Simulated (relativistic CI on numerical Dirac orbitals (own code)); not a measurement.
Inner-shell lines of Dy XLII

Method of calculation: Dirac-Coulomb-Breit CI, KLI orbitals optimised for each configuration, a model potential for QED, valence Slater integrals scaled by 0.9 (own radial code, finite nucleus).

Configuration list (outside the closed core 2s2 2p6 3s2 3p6): 1s2.3d7, 1s.3d7.4p. Levels of other configurations are missing.

The table holds the strongest lines. The upper levels have an inner-shell vacancy. Auger decay, open to those above the ionisation limit, is not computed, and radiative decays to configurations outside the model are missing too. Absolute energies can be off by a few tenths of a per cent, and at this charge the scaling can make term splittings too narrow, so close lines can change order. LS names give the leading component, which can be well under half, for lower levels too. Brackets number the levels in order of energy.

```csv
λ (Å),Upper,Lower,A (s⁻¹),gA (s⁻¹)
0.229489,1s.3d7.4p 4G°_11/2 [21],1s2.3d7 4F_9/2 [1],4.14e+14,4.96e+15
0.22948,1s.3d7.4p 2I°_13/2 [46],1s2.3d7 2H_11/2 [9],4.37e+14,6.12e+15
0.229479,1s.3d7.4p 4G°_11/2 [36],1s2.3d7 2H_9/2 [5],4.14e+14,4.97e+15
0.229478,1s.3d7.4p 2G°_9/2 [55],1s2.3d7 2G_7/2 [10],4.20e+14,4.20e+15
0.229477,1s.3d7.4p 6G°_9/2 [32],1s2.3d7 4F_7/2 [4],3.94e+14,3.94e+15
0.229468,1s.3d7.4p 2I°_11/2 [97],1s2.3d7 2H_9/2 [15],4.35e+14,5.22e+15
0.229461,1s.3d7.4p 2G°_9/2 [54],1s2.3d7 2H_11/2 [9],4.35e+14,4.35e+15
0.229203,1s.3d7.4p 4G°_11/2 [66],1s2.3d7 4F_9/2 [1],8.82e+14,1.06e+16
0.229199,1s.3d7.4p 2D°_5/2 [78],1s2.3d7 2P_3/2 [2],7.90e+14,4.74e+15
0.229198,1s.3d7.4p 2F°_7/2 [86],1s2.3d7 2D_5/2 [3],9.11e+14,7.28e+15
0.229197,1s.3d7.4p 4F°_9/2 [68],1s2.3d7 4F_9/2 [1],8.22e+14,8.22e+15
0.229195,1s.3d7.4p 2G°_9/2 [145],1s2.3d7 2H_11/2 [9],3.86e+14,3.86e+15
0.229193,1s.3d7.4p 2D°_5/2 [87],1s2.3d7 2D_5/2 [3],7.46e+14,4.47e+15
0.229191,1s.3d7.4p 2I°_13/2 [149],1s2.3d7 2H_11/2 [9],9.09e+14,1.27e+16
0.22919,1s.3d7.4p 2F°_7/2 [70],1s2.3d7 4F_9/2 [1],6.78e+14,5.43e+15
0.22919,1s.3d7.4p 4G°_9/2 [112],1s2.3d7 4F_7/2 [4],8.18e+14,8.18e+15
0.22919,1s.3d7.4p 4G°_11/2 [122],1s2.3d7 2H_9/2 [5],8.89e+14,1.07e+16
0.229188,1s.3d7.4p 4F°_7/2 [114],1s2.3d7 4F_7/2 [4],7.21e+14,5.77e+15
0.229187,1s.3d7.4p 2F°_5/2 [161],1s2.3d7 2G_7/2 [10],6.44e+14,3.87e+15
0.229185,1s.3d7.4p 2G°_7/2 [162],1s2.3d7 2G_7/2 [10],5.10e+14,4.08e+15
0.229185,1s.3d7.4p 2G°_9/2 [129],1s2.3d7 2H_9/2 [5],7.35e+14,7.35e+15
0.229182,1s.3d7.4p 2G°_7/2 [170],1s2.3d7 2F_5/2 [11],7.77e+14,6.22e+15
0.229182,1s.3d7.4p 2F°_5/2 [181],1s2.3d7 2D_3/2 [12],8.78e+14,5.27e+15
0.229181,1s.3d7.4p 4D°_5/2 [117],1s2.3d7 4F_7/2 [4],7.27e+14,4.36e+15
0.229181,1s.3d7.4p 2G°_9/2 [163],1s2.3d7 2G_7/2 [10],6.92e+14,6.92e+15
0.229181,1s.3d7.4p 2F°_5/2 [171],1s2.3d7 2F_5/2 [11],6.71e+14,4.02e+15
0.22918,1s.3d7.4p 2F°_7/2 [221],1s2.3d7 2D_5/2 [18],5.30e+14,4.24e+15
0.229175,1s.3d7.4p 2G°_7/2 [206],1s2.3d7 2H_9/2 [15],6.37e+14,5.09e+15
0.229175,1s.3d7.4p 2H°_11/2 [157],1s2.3d7 2H_11/2 [9],5.47e+14,6.57e+15
0.229174,1s.3d7.4p 2H°_11/2 [208],1s2.3d7 2H_9/2 [15],5.51e+14,6.62e+15
0.229172,1s.3d7.4p 2F°_7/2 [215],1s2.3d7 2F_7/2 [17],8.50e+14,6.80e+15
0.22917,1s.3d7.4p 2G°_9/2 [210],1s2.3d7 2H_9/2 [15],4.37e+14,4.37e+15
0.22917,1s.3d7.4p 2H°_9/2 [216],1s2.3d7 2F_7/2 [17],5.21e+14,5.21e+15
0.229159,1s.3d7.4p 2D°_5/2 [225],1s2.3d7 2D_5/2 [18],7.94e+14,4.76e+15
0.229158,1s.3d7.4p 2F°_5/2 [232],1s2.3d7 2D_3/2 [19],8.37e+14,5.02e+15
```

Cost: the calculation behind this needed 0.15 s of wall time on one thread (processor not recorded).
